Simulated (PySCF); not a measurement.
The same groups moved round the core (benzene trifluoromethyl+silyl). Gas-phase values, no solvent. Strings in code marks are SMILES.

The numbers are results of B3LYP-D3(BJ)/def2-TZVP // B3LYP-D3(BJ)/def2-SVP (PySCF), not measurements. B3LYP has the VWN-RPA correlation part, as in Gaussian. Delta-SCF ions had no search for a lower state. Excitations are Tamm–Dancoff values on a coarser integration grid. The basis has no diffuse functions, so Rydberg states are missing or too high.

```csv
species,HOMO (eV),vertical ionisation energy (Delta-SCF) (eV),S1 oscillator strength,T1 excitation (TDA) (eV),HOMO–LUMO gap (eV)
`FC(F)(F)c1ccc([SiH3])cc1`,-7.68,9.57,0.007,3.96,6.10
`c1cc([SiH3])cc(c1)C(F)(F)F`,-7.62,9.54,0.001,3.99,6.21
`FC(F)(F)c1ccccc1[SiH3]`,-7.59,9.51,0.013,3.96,6.08
```
